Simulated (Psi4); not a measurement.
Cl2Mn, sextet, at a GFN2-xTB geometry (such geometries of metal compounds can be far from the true shape).

Here is a job for Psi4.
```
memory 2 GB

molecule {
0 6
  Mn    0.00000000    0.00000000    0.00000000
  Cl    0.00000000    0.00000000    1.97614452
  Cl   -0.00000000   -0.00000000   -1.97614452
}

set basis cc-pvdz
set reference uks

energy('wb97x-v')
print_variables()
```

Problem. What does this run give for the total energy, dipole moment, nuclear repulsion energy?

Solution. 
* **total energy**: -4142.520942 Ry
* **dipole moment**: 0.00 D
* **nuclear repulsion energy**: 266.3098 Eh

These values belong to the state on which the SCF converged, which isn't shown to be the lowest.
